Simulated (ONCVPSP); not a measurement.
# Pseudopotential generation for Cm: ONCV, LDA (Perdew-Zunger), fully relativistic.

Cm, optimised norm-conserving Vanderbilt (ONCV), made with ONCVPSP 4.0.1 (LDA (Perdew-Zunger), fully relativistic). Core [Xe] 4f14 5d10, reference 5f7 6s2 6p6 6d1 7s1 (charge +1). Waves: 6s+7s: rc 1.85 bohr, ncon 4, nbas 8, qcut 4.9 1/bohr, 2 projectors; 6p: rc 1.90 bohr, ncon 4, nbas 7, qcut 5 1/bohr, 3 projectors, debl 3.3 Ha; 6d: rc 3.20 bohr, ncon 4, nbas 9, qcut 5.5 1/bohr, 2 projectors, debl 1 Ha; 5f: rc 1.75 bohr, ncon 3, nbas 8, qcut 9.4 1/bohr, local. Local part: the f channel. Core correction: Teter function, fcfact 2, rcfact 1.25.

Open shells are filled in proportion to 2j + 1.

All-electron outer shells of the reference configuration (LDA (Perdew-Zunger), scalar-relativistic, ld1.x):

```tsv
shell	level (eV)	outermost node (bohr)	outermost maximum (bohr)
5d	-127.53	0.40	0.73
6s	-62.80	0.71	1.23
6p	-32.60	0.82	1.49
5f	-13.42	0.40	0.91
7s	-10.19	1.60	3.07
6d	-8.10	0.98	2.19
```

Estimate the cutoffs (Ha) at which the residual kinetic energy of the hardest occupied pseudo-wave falls to 1 and 0.1 mHa per electron.

36 Ha and 47 Ha.

Does the potential have ghost states?

Ghosts flagged at negative energy: s at -320.4 eV; GHOST(+) flagged for d3/2 at 85.9 eV, s at 129.5 eV, p3/2 at 196.5 eV, p1/2 at 247.1 eV. A true bound ghost makes a file unfit for plane-wave use.

Its largest configuration-test error is -4.8 meV (5f7 6s2 6p6 6d0 7s0). 1 of 4 tests not solved or not reliable.

Time and hardware: the ONCVPSP run behind this took 6.8 s on one thread (processor not recorded).
